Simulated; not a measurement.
Reactions of ClFH$_{5}$NSi$_{2}$ (`F[SiH2]N[SiH2]Cl`).

Calculated with an electronic-structure code (gas phase, PBE0-D4/def2-TZVP geometries, no zero-point term in ΔE). CCSD(T)/CBS adds triple-zeta CCSD(T) − MP2 to the extrapolated MP2 energy (def2 sets, frozen cores). This one scheme is used for every species. Double bonds are as drawn, so ΔE can hold a change between cis and trans. Functionals use def2-TZVPP. B3LYP here is the variant with VWN-RPA as its local correlation; programs differ in this. For Ge outer-core shells are correlated without core-valence functions, which leaves a few kJ/mol of doubt a bond. Scalar relativity is left out up to krypton. Each species was taken in one conformer, which may not be the lowest.

```csv
reaction,CCSD(T)/CBS(def2) (kJ/mol)
`F[SiH2]N[SiH2]Cl` + `BCC[SiH3]` → `[SiH3]CC[SiH2]Cl` + `BN[SiH2]F`,?
`F[SiH2]N[SiH2]Cl` + `C/N=C\F` → `F/C=N/[SiH2]F` + `CN[SiH2]Cl`,?
`F[SiH2]N[SiH2]Cl` + H₂O → `O[SiH2]N[SiH2]F` + HCl,?
`F[SiH2]N[SiH2]Cl` + `CNB(F)[SiH3]` → `CNB(F)[SiH2]Cl` + `F[SiH2]N[SiH3]`,4
`F[SiH2]N[SiH2]Cl` + `O[SiH](O)S` → `O[SiH](O)S[SiH2]Cl` + `N[SiH2]F`,-4
`F[SiH2]N[SiH2]Cl` + `[CH3][Ge]([CH3])([Cl])[Cl]` → `Cl[SiH2]N[SiH2]Cl` + `[CH3][Ge]([CH3])([F])[Cl]`,54
`F[SiH2]N[SiH2]Cl` + `C=CN[SiH2]Cl` → `C=CN([SiH2]Cl)[SiH2]Cl` + `N[SiH2]F`,8
`F[SiH2]N[SiH2]Cl` + `C[SiH2]B(N)F` → `NB(F)[SiH2]Cl` + `C[SiH2]N[SiH2]F`,0
`F[SiH2]N[SiH2]Cl` + `CCC(O)S` → `OC(S)[SiH2]F` + `CCN[SiH2]Cl`,127
`F[SiH2]N[SiH2]Cl` + `CCB(C)F` → `CB(F)[SiH2]F` + `CCN[SiH2]Cl`,182
```

(1) Fill in the missing values. (Best estimate.)

Largest T1 diagnostic: 0.013, for `F/C=N/[SiH2]F`.

Results:

(1) Computed: `F[SiH2]N[SiH2]Cl` + `BCC[SiH3]` → `[SiH3]CC[SiH2]Cl` + `BN[SiH2]F`: -63.3 kJ/mol; `F[SiH2]N[SiH2]Cl` + `C/N=C\F` → `F/C=N/[SiH2]F` + `CN[SiH2]Cl`: +28.9 kJ/mol; `F[SiH2]N[SiH2]Cl` + H₂O → `O[SiH2]N[SiH2]F` + HCl: +1.3 kJ/mol.

Wall-clock times of runs on species here (2 to 14 atoms): PBE0-D4/def2-TZVPP single point (29 runs), 0.2 to 15 s each on 2 to 4 threads, plus one NVIDIA H100 GPU for 3 of the runs; PBE0-D4/def2-TZVP vibrational analysis (20 runs), 0.8 s to 4.2 min each on 2 to 4 threads, plus one NVIDIA H100 GPU for 3 of the runs. They ran on various AMD EPYC, Arm Neoverse and Intel Xeon processors (where recorded). Some hosts and some GPUs were shared with other jobs. The program was a development build.
